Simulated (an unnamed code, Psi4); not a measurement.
The unnamed code was given this input:
Unnamed-code input:
```yaml
crystal:
  periodic: [false, false, false]
  atoms:
    - {symbol: C, position_ang: [-2.50952667, -0.11271046, 0.13381353]}
    - {symbol: C, position_ang: [-1.18241311, -0.05565564, -0.61255972]}
    - {symbol: C, position_ang: [0.00006199, 0.00132060, 0.34916149]}
    - {symbol: C, position_ang: [1.33492427, 0.05877013, -0.38525329]}
    - {symbol: O, position_ang: [2.37065623, 0.10911372, 0.57317068]}
    - {symbol: H, position_ang: [-2.55146089, -0.99462734, 0.76884867]}
    - {symbol: H, position_ang: [-3.34093224, -0.15286017, -0.56605456]}
    - {symbol: H, position_ang: [-2.63091770, 0.76660652, 0.76220143]}
    - {symbol: H, position_ang: [-1.16625082, 0.82520369, -1.25876653]}
    - {symbol: H, position_ang: [-1.08678075, -0.93632417, -1.25211817]}
    - {symbol: H, position_ang: [-0.07888728, 0.88179725, 0.98877387]}
    - {symbol: H, position_ang: [0.00049772, -0.87784502, 0.99541510]}
    - {symbol: H, position_ang: [1.36587285, 0.94922887, -1.03103334]}
    - {symbol: H, position_ang: [1.44614708, -0.83012390, -1.02431772]}
    - {symbol: H, position_ang: [3.21918334, 0.14568675, 0.12071370]}
basis:
  gaussian:
    orbitals: STO-3G
magnetization: {spin_polarized: false}
correlation: {method: mp2, electrons: outside_noble_gas}
accuracy: high
```

### Question
Give the equivalent Psi4 input.

### Answer
One answer among several that fit: 
```
memory 2 GB

molecule {
0 1
  C    -2.50952667   -0.11271046    0.13381353
  C    -1.18241311   -0.05565564   -0.61255972
  C     0.00006199    0.00132060    0.34916149
  C     1.33492427    0.05877013   -0.38525329
  O     2.37065623    0.10911372    0.57317068
  H    -2.55146089   -0.99462734    0.76884867
  H    -3.34093224   -0.15286017   -0.56605456
  H    -2.63091770    0.76660652    0.76220143
  H    -1.16625082    0.82520369   -1.25876653
  H    -1.08678075   -0.93632417   -1.25211817
  H    -0.07888728    0.88179725    0.98877387
  H     0.00049772   -0.87784502    0.99541510
  H     1.36587285    0.94922887   -1.03103334
  H     1.44614708   -0.83012390   -1.02431772
  H     3.21918334    0.14568675    0.12071370
}

set basis sto-3g
set freeze_core true
set mp2_type conv
set scf_type pk
set puream true
set d_convergence 1e-8

energy('mp2')
print_variables()
```

Both were run: the unnamed code gave -229.527791 Eh and Psi4 -229.527791 Eh, 0.000 mEh apart.
